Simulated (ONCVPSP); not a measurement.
**How hard is this Np (Z = 93) ONCV potential?**

Np, optimised norm-conserving Vanderbilt (ONCV), made with ONCVPSP 4.0.1 (PBE, scalar-relativistic). Core [Xe] 4f14 5d10 6s2, reference 5f4 6p6 6d1 7s1.5 7p0.5. Waves: 7s: rc 3.55 bohr, ncon 4, nbas 7, qcut 1.4 1/bohr, 1 projector; 6p+7p: rc 2.95 bohr, ncon 4, nbas 7, qcut 4.9 1/bohr, 2 projectors; 6d: rc 2.85 bohr, ncon 5, nbas 8, qcut 3.4 1/bohr, 2 projectors, debl 2.4 Ha; 5f: rc 1.65 bohr, ncon 4, nbas 9, qcut 8.8 1/bohr, 1 projector. Local part: polynomial inside 1.40 bohr (lpopt 1, dvloc0 0 Ha). Core correction: Teter function, fcfact 2, rcfact 1.4.

Task: For each optimised wave give the share of its norm inside rc, the residual kinetic energy above qcut (Ha) and the cutoffs (Ha) for errors of 10, 1, 0.1 and 0.01 mHa per electron.

Result:

| wave | norm inside rc | residual KE | 10 mHa | 1 mHa | 0.1 mHa | 0.01 mHa |
| --- | --- | --- | --- | --- | --- | --- |
| 7s | 0.429 | 1.1e-02 | 1.0 | 6.3 | 8.8 | 11.0 |
| 6p | 0.959 | 4.5e-08 | 3.9 | 5.1 | 6.2 | 7.2 |
| 7p | 0.047 | 1.6e-07 | 2.5 | 3.9 | 5.3 | 8.6 |
| 6d | 0.490 | 1.4e-04 | 3.5 | 4.8 | 6.0 | 14.1 |
| d projector 2 | 0.168 | 1.7e-03 | 5.0 | 6.1 | 15.3 | 30.1 |
| 5f | 0.727 | 1.6e-04 | 30.1 | 35.0 | 46.6 | 123.9 |

The occupied waves need 35 Ha and 47 Ha for 1 and 0.1 mHa. Note: ghosts flagged at negative energy: s at -152.2 eV, s at -9.5 eV; GHOST(+) flagged for p at 69.9 eV. A true bound ghost makes a file unfit for plane-wave use.

Time and hardware: the ONCVPSP run behind this took 9.2 s of wall time on one thread (processor not recorded).
